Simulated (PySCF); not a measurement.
Computed vibrations of [Ce(Cp)]2+

[Ce(Cp)]2+ (singlet in the valence; each metal's 4f electrons, 1 of them, lie in its core potential, out of spins and levels). PySCF 2.14.0, RKS PBE0, Ce lcecp-1-SVP with ECP47, C def2-SVP, H def2-SVP; non-relativistic Hamiltonian with scalar-relativistic core potentials where named; density fitting; no spin-orbit coupling. Central differences of gradients.

```xyz
11

Ce    0.0000    0.0000   -0.7449
C     1.2097    0.0000    1.5979
C     0.3738    1.1505    1.5979
C    -0.9786    0.7110    1.5979
C    -0.9786   -0.7110    1.5979
C     0.3738   -1.1505    1.5979
H     2.3033    0.0000    1.6552
H     0.7118    2.1905    1.6552
H    -1.8634    1.3538    1.6552
H    -1.8634   -1.3538    1.6552
H     0.7117   -2.1905    1.6552
```

Run from Python with OMP_NUM_THREADS=2. Where DIIS fails, smearing, a level shift and second-order steps follow.
It took 91 s on 2 threads of Arm Neoverse V1, with other jobs on the host.

(1) What are the harmonic wavenumbers and infrared intensities?

(2) Is this a minimum?

An lcecp potential fixes the number of 4f electrons, so in runs with it no electron can move into or out of that shell.

Answers

(1) Modes are labelled in C5v; negative numbers are unstable modes, those under 60 cm⁻¹ near the noise; a finer grid moves soft modes by up to 10 cm⁻¹.
```csv
cm⁻¹,km/mol,symmetry
266,0.7,e1
266,0.7,e1
324,5.2,a1
570,0.0,e2
570,0.0,e2
842,0.0,e2
842,0.0,e2
867,124.7,a1
894,5.5,e1
894,5.5,e1
956,0.0,e2
956,0.0,e2
1036,18.4,e1
1036,18.4,e1
1082,0.0,e2
1082,0.0,e2
1155,7.1,a1
1274,0.0,a2
1428,0.0,e2
1428,0.0,e2
1475,24.2,e1
1475,24.2,e1
3216,0.0,e2
3216,0.0,e2
3227,79.1,e1
3227,79.1,e1
3237,10.8,a1
```

(2) Yes. Ideal gas at 298.15 K and 1 bar: S = 312.6 J/(mol K), Cp = 87.2 J/(mol K), H − H(0 K) = 15.8 kJ/mol (rigid rotor, harmonic modes, spin degeneracy alone, that of the 4f electrons in the core included).
